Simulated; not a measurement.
Pb2+, configuration [Hg] (the NIST ground configuration). Calculated with a radial shooting solver on a logarithmic mesh with Libxc functionals: Dirac Kohn-Sham, XLYP, spin-unpolarised, spherical densities, point nucleus.

Spin-orbit splittings of the eigenvalues, e(l+1/2) - e(l-1/2), with zeta = 2 splitting/(2l+1) and mean radii in bohr:

shell  occ.  splitting (eV)  zeta (eV)  <r> j=l-1/2  <r> j=l+1/2
2p        6            2191       1461      0.05487      0.06379
3p        6           488.8      325.9       0.1644       0.1807
3d       10           104.0      41.60       0.1570       0.1619
4p        6           119.7      79.78       0.3853       0.4199
4d       10           22.33      8.930       0.4246       0.4357
4f       14           5.032      1.438       0.4508       0.4572
5p        6           22.41      14.94       0.9124        1.004
5d       10           2.615      1.046        1.268        1.314

Cost: the run behind this took 0.15 s of wall time on one thread (processor not recorded).
